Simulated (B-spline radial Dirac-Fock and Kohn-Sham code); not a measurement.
Atomic roentgenium: differential elastic cross section for electrons at 184 eV

The computed values come from a radial B-spline solver: relativistic (Dirac) partial waves in the static field of the Dirac-Fock atom with Furness-McCarthy exchange, without polarisation or absorption potentials. Below a few hundred eV the neglected polarisation potential matters, most of all at small angles.

Input file task.json (cfg lists n, l and occupation; rrms is the nuclear radius in fm):

```json
{"items": [{
  "Z": 111,
  "q": 0,
  "cfg": [[1, 0, 2], [2, 0, 2], [2, 1, 6], [3, 0, 2], [3, 1, 6], [3, 2, 10], [4, 0, 2], [4, 1, 6], [4, 2, 10], [4, 3, 14], [5, 0, 2], [5, 1, 6], [5, 2, 10], [5, 3, 14], [6, 0, 2], [6, 1, 6], [6, 2, 10], [7, 0, 1]],
  "A": 282,
  "rrms": 6.0522,
  "do": "elastic",
  "energies": [[184.0, 0]],
  "theta": [0, 10, 20, 30, 40, 50, 60, 70, 80, 90, 100, 110, 120, 130, 140, 150, 160, 170, 180]
}]}
```

Command: `python xray2_run.py task.json out`

| θ (°) | dσ/dΩ (Å²/sr) | Sherman function |
| --- | --- | --- |
| 0 | 18.4 | 0.000 |
| 10 | 10.2 | 0.018 |
| 20 | 1.98 | 0.058 |
| 30 | 0.183 | -0.038 |
| 40 | 0.0257 | -0.904 |
| 50 | 0.0681 | 0.403 |
| 60 | 0.0784 | 0.622 |
| 70 | 0.0170 | 0.473 |
| 80 | 0.0841 | -0.615 |
| 90 | 0.243 | -0.313 |
| 100 | 0.210 | -0.255 |
| 110 | 0.0408 | -0.218 |
| 120 | 0.0748 | 0.390 |
| 130 | 0.248 | 0.183 |
| 140 | 0.180 | 0.184 |
| 150 | 0.00660 | -0.282 |
| 160 | 0.345 | -0.099 |
| 170 | 1.21 | -0.028 |
| 180 | 1.69 | 0.000 |

Problem. What integrated cross sections go with this distribution?

Solution. The total elastic cross section is 4.69 Å², the first transport cross section 2.27 Å² and the second, weighted with (3/2) sin²θ, 1.72 Å². The mean deflection is ⟨1 − cos θ⟩ = 0.484, and 26 % of the collisions scatter beyond 90°.

On this grid of angles the cross section has minima near 40°, 70°, 110°, 150°, from interference among the few low partial waves with large phase shifts.

Phase shifts modulo π (rad) for κ = −1 to −5: 0.226, 0.565, 0.952, 0.849, -0.252.
